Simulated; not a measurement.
Program: an electronic-structure code. Geometries: PBE0-D4/def2-TZVP. ΔE: electronic, gas phase. CCSD(T)/CBS adds triple-zeta CCSD(T) − MP2 to the extrapolated MP2 energy (def2 sets, frozen cores). This one scheme is used for every species. One conformer a species, not always the lowest.

Reaction (ligand exchange at the Si–C bond): `O[SiH2]/C=C\[SiH2]O` + `PS` → `O[SiH2]PS` + `C=C[SiH2]O`

`O[SiH2]/C=C\[SiH2]O`:

```xyz
14

O     1.067   -1.538    0.848
Si   -0.564   -1.287    1.091
C    -1.365   -0.327   -0.290
C    -0.862    0.709   -0.974
Si    0.773    1.591   -0.758
O     1.578    1.176    0.604
H     1.310   -2.184    0.182
H    -1.252   -2.604    1.171
H    -0.647   -0.589    2.394
H    -2.360   -0.681   -0.571
H    -1.484    1.124   -1.774
H     0.500    3.047   -0.671
H     1.571    1.333   -1.992
H     1.734    0.230    0.740
```

`PS`:

Z-matrix (Å, degrees):
```
P
S 1 2.116
H 1 1.419 2 97.5
H 1 1.419 2 97.4 3 -94.1
H 2 1.342 1 94.4 3 -132.7
```

`O[SiH2]PS`:

Cartesian coordinates in Å:
```
O 1.767 0.074 -0.580
Si 0.861 -0.125 0.778
P -1.290 -0.674 0.372
S -1.498 0.644 -1.291
H 1.465 0.748 -1.192
H 0.792 1.129 1.576
H 1.508 -1.210 1.554
H -1.003 -1.842 -0.384
H -2.602 1.256 -0.833
```

`C=C[SiH2]O`:

Cartesian coordinates in Å:
```
C 0.708 1.038 1.054
C -0.231 0.102 0.949
Si -0.704 -0.674 -0.671
O 0.296 -0.182 -1.887
H 1.242 1.406 0.182
H 0.982 1.484 2.006
H -0.739 -0.224 1.857
H -0.673 -2.157 -0.517
H -2.069 -0.261 -1.081
H 1.187 -0.533 -1.891
```

```
              species  CCSD(T)/CBS(def2) energy (Eh)
`O[SiH2]/C=C\[SiH2]O`                     -809.50287
                 `PS`                     -740.51379
          `O[SiH2]PS`                    -1106.03176
         `C=C[SiH2]O`                     -443.99110
```

Problem. Work out ΔE.

Solution. ΔE = (-1106.03176) + (-443.99110) − (-809.50287) − (-740.51379) = -0.00620 Eh = -16.3 kJ/mol.

Largest T1 diagnostic among the species: 0.013.

The D4 term adds +3.4 kJ/mol with B3LYP and +2.2 kJ/mol with PBE0; it sums over pairs of atoms, weighted by their polarisabilities, and B3LYP, whose exchange is more repulsive, gets the larger term.

B3LYP here is the variant with VWN-RPA as its local correlation; programs differ in this.

Wall times of runs on species here (5 to 14 atoms): PBE0-D4/def2-TZVP relaxation (4 runs), 6 to 77 s each on 2 threads, plus one NVIDIA H100 GPU for one of the runs; PBE0-D4/def2-TZVP vibrational analysis (3 runs), 20 s to 4 min each on 2 threads. They ran on various AMD EPYC, Arm Neoverse and Intel Xeon processors (where recorded). Some hosts and some GPUs were shared with other jobs. The program was a development build.
